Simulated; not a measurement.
Reactions of GeH7NO2Si, SMILES `O[SiH](O)[NH][GeH3]`.

Gas-phase electronic energies from the program, PBE0-D4/def2-TZVP geometries. CBS: MP2 limit from def2 TZ/QZ plus the TZ coupled-cluster correction, frozen cores. This one scheme is used for every species. DFT in def2-TZVPP. For As, Ga, Ge outer-core shells are correlated without core-valence functions, which leaves a few kJ/mol of doubt a bond. Scalar relativity is left out up to krypton. Each species was taken in one conformer, which may not be the lowest.

```csv
reaction,MP2/CBS(def2) (eV),PBE0-D4 (eV),ωB97M-V (eV),HF/CBS(def2) (eV)
`O[SiH](O)[NH][GeH3]` + `F[SiH2]F` → `O[SiH](O)[SiH](F)F` + `[NH2][GeH3]`,1.29,1.03,1.21,1.32
`O[SiH](O)[NH][GeH3]` + `OPO` → `O[P](O)[GeH3]` + `N[SiH](O)O`,0.10,-0.04,0.05,0.29
`O[SiH](O)[NH][GeH3]` + H–F → `O[SiH](O)F` + `[NH2][GeH3]`,-0.76,-0.78,-0.84,-1.02
`O[SiH](O)[NH][GeH3]` + `[CH3][GaH2]` → `[GaH2][GeH3]` + `CN[SiH](O)O`,0.59,0.34,0.45,0.47
`O[SiH](O)[NH][GeH3]` + `BO[SiH2]F` → `O[SiH](O)O[SiH2]F` + `B[NH][GeH3]`,-0.68,-0.69,-0.68,-0.70
`O[SiH](O)[NH][GeH3]` + `[SiH3][SiH2]S` → `[SiH3][SiH2][S][GeH3]` + `N[SiH](O)O`,-0.48,-0.50,-0.43,-0.33
`O[SiH](O)[NH][GeH3]` + `C[SiH2]O` → `C[SiH2][O][GeH3]` + `N[SiH](O)O`,-0.27,-0.26,-0.29,-0.40
`O[SiH](O)[NH][GeH3]` + `O[AsH2]` → `O[AsH][GeH3]` + `N[SiH](O)O`,-0.23,-0.32,-0.24,-0.10
```

Q: Give the CCSD(T)/CBS values in the same order. (Best estimate.)

A: Computed: 1.21, 0.08, -0.79, 0.49, -0.69, -0.44, -0.28, -0.23 eV.

Largest T1 diagnostic: 0.014, for `O[P](O)[GeH3]`.

Wall-clock times of runs on species here (2 to 12 atoms): PBE0-D4/def2-TZVPP single point (21 runs), 0.15 to 5.5 s each on 2 to 4 threads, plus one NVIDIA H100 GPU for one of the runs; PBE0-D4/def2-TZVP vibrational analysis (17 runs), 1.2 s to 2.5 min each on 2 to 4 threads. They ran on various AMD EPYC and Arm Neoverse processors (where recorded). Some hosts and some GPUs were shared with other jobs. The program was a development build.
